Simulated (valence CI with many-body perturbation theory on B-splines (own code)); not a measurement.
Values are calculated unless marked as measured or tabulated.
## Mt4+: what the settings do

Level of theory: relativistic CI+MBPT: five valence electrons over a frozen Dirac-Fock core [Rn] 5f14, a basis of 6 s, 6 p, 5 d, 5 f, 1 g functions for each j, with the one-electron correlation potential Σ1 (screened to all orders), the two-electron term Σ2, the three-electron term Σ3, Breit, model QED; selected single and double excitations, second order for the rest, scaled by the run's own slope (own B-spline code, finite nucleus).

No measured spectrum was set against this ion. As an estimate, terms of the open shell hold to 2 to 4 % of their energy, and close levels can change places; different configurations can be misplaced against each other by 1,000 to 8,000 cm⁻¹. Among the levels kept, up to 1100 cm⁻¹ of a level comes from second order outside the variational space, and about a tenth of that is noise between levels of different J, which matters for small intervals. Only levels of the ground parity were solved; by the run's estimate the other parity begins above the list, which can be wrong where configurations are misplaced.

The reference run has the lowest level (6d3/2^4 6d5/2) J=5/2 and an ionisation energy of 50.7819 eV. Its largest variational space holds 9999 state functions.

Levels are named by their leading jj configuration (3d3/2^4 stands for four electrons in 3d with j = 3/2), which in mixed levels can hold well under half, so a name can repeat and another be missing. Letters in brackets count levels of one name in rising energy.

Changed runs:
A. averaging of valence orbitals over low configurations on → off
B. size limit of the variational space 10000 → 1500; second order for the rest on → off; scale of Σ2 1 → 1.2
C. highest l with Σ1, explicit Σ2 and valence Breit (higher l get mean screening factors) 3 → 0
D. box radius (bohr) 15.75 → 2.76 (bad on purpose)

Excitation energies of the reference run in cm⁻¹, and shifts in cm⁻¹:

| Level | Reference | A | B |
| --- | --- | --- | --- |
| (6d3/2^4 7s) J=1/2 | 8461 | -58 | -538 |
| (6d3/2^3 6d5/2^2) J=5/2 [a] | 13713 | -1.8 | +616 |
| (6d3/2^3 6d5/2 7s) J=3/2 [a] | 19221 | -41 | +870 |
| (6d3/2^3 6d5/2^2) J=7/2 [a] | 22705 | -2.2 | +1157 |
| (6d3/2^3 6d5/2 7s) J=3/2 [b] | 23768 | -34 | +1043 |
| (6d3/2^3 6d5/2^2) J=5/2 [b] | 25276 | -15 | +1334 |
| (6d3/2^3 6d5/2^2) J=11/2 | 26011 | +11 | +110 |
| (6d3/2^3 6d5/2^2) J=1/2 | 26596 | -26 |  |
| (6d3/2^3 6d5/2^2) J=9/2 | 27312 | +2.3 | +1273 |
| (6d3/2^3 6d5/2 7s) J=5/2 | 29071 | -50 | +2649 |
| (6d3/2^3 6d5/2^2) J=7/2 [b] | 29906 | -28 |  |
| (6d3/2^3 6d5/2 7s) J=9/2 | 33222 | -46 | +2086 |
| Ionisation energy (eV) | 50.7819 | -0.00014 | -0.1953 |

A blank means that the level has no clear partner in that run.

Run C ends with another lowest level, (6d3/2^4 7s) J=1/2, and an ionisation energy of 51.6380 eV.

Run D: It gave no result. The program said: "need at least one array to concatenate".

Time and hardware: 5 timed runs behind this (1 unconverged or failed) lasted 23 to 68 s of wall time each (median 48 s), on one thread of AMD EPYC 9R45 (Zen 5). The hosts were shared, so the times are rough.
